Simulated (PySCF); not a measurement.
Isomers C$_{6}$H$_{12}$OSi:

A. SMILES C=C[SiH]1CCOCC1
B. SMILES C=CCO[SiH2]C(=C)C
C. SMILES C=C[C@@H]1[C@@H]([SiH3])[C@@H]1OC

Spectrum 1. ¹H NMR (300 MHz, computed): δ 5.92 (m, 1H), 5.50 (m, 1H), 5.36 (m, 1H), 3.85 (d, 3H), 3.53 (s, 3H), 3.11 (m, 1H), 1.35 (m, 1H), -0.18 (m, 1H). ¹³C{¹H} NMR (computed): δ 146.2 (CH), 119.9 (CH2), 69.1 (CH), 60.6 (CH3), 31.6 (CH), 9.3 (CH).

Spectrum 2. ¹H NMR (300 MHz, computed): δ 6.64 (m, 1H), 6.63 (m, 1H), 6.16 (m, 1H), 4.54 (m, 2H), 4.49 (m, 1H), 3.42 (m, 2H), 1.09 (m, 2H), 0.65 (m, 2H). ¹³C{¹H} NMR (computed): δ 143.7 (CH2), 142.2 (CH), 72.0 (CH2), 16.5 (CH2).

Spectrum 3. ¹H NMR (300 MHz, computed): δ 6.35 (m, 1H), 6.22 (br s, 1H), 5.97 (br s, 1H), 5.54 (m, 1H), 5.47 (m, 1H), 4.98 (s, 2H), 4.60 (d, 2H), 1.88 (s, 3H). ¹³C{¹H} NMR (computed): δ 147.5 (C), 147.3 (CH), 135.1 (CH2), 123.3 (CH2), 71.7 (CH2), 24.2 (CH3).

[PySCF 2.14: GFN2-xTB geometry; shielding tensors at PBE0/pcSseg-1 (GIAO); one computed conformer; non-relativistic Hamiltonian; no solvent model; averaged over atoms made equivalent by symmetry, fast rotation or ring inversion]

Scale: ¹H (σref 31.72) and ¹³C (σref 186.93) vs TMS (reference shieldings calculated alike). Where no couplings were computed, multiplicities follow the n + 1 count of equivalent neighbours, and m marks all less simple cases (inequivalent or close neighbours, rings, F or P nearby). Shifts are as computed. Against solution values, carbons near 30 ppm lie about +3 ppm off and those near 130 ppm about +5 ppm. Of 1211 compounds with measured shifts, 218 miss one by over three times the rms of a fit or turn the order of signals round; such compounds aren't used in these exercises.

Problem. Which spectrum belongs to which compound?

Solution. 1–C, 2–A, 3–B.

- Spectrum 1 (C): 6 ¹³C signals; δC 146.2 is an alkene CH; δC 119.9 is a terminal =CH2 carbon.
- Spectrum 2 (A): 4 ¹³C signals; δC 143.7 is a terminal =CH2 carbon; δC 142.2 is an alkene CH.
- Spectrum 3 (B): 6 ¹³C signals; δC 147.5 is a fully substituted alkene carbon; δC 147.3 is an alkene CH.

Timing: 3 timed runs behind this (PBE0/pcSseg-1 NMR shielding; inputs of 20 atoms) took 28 to 68 s of wall time each, on one thread of Arm Neoverse N1 or Arm Neoverse V2 (where recorded). Some hosts were shared, so the times are rough.
